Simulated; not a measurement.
Species: Pa LXXXVIII. Configuration: [He] 2s2. Calculated with a radial shooting solver on a logarithmic mesh with Libxc functionals: scalar-relativistic Kohn-Sham, PBEsol, spin-polarised, spherical densities, finite nucleus; Fermi nuclear charge, rms radius 5.6995 fm.

Unscreened Slater integrals over Kohn-Sham orbitals (cm^-1). They are taken over the spin-up orbitals.

integral        value
F0(2s,2s)     3535500
F0(2s,1s)     5055100
G0(2s,1s)      557820
F0(1s,1s)  1.5226e+07

The run behind this took 0.04 s of wall time on one thread (processor not recorded).
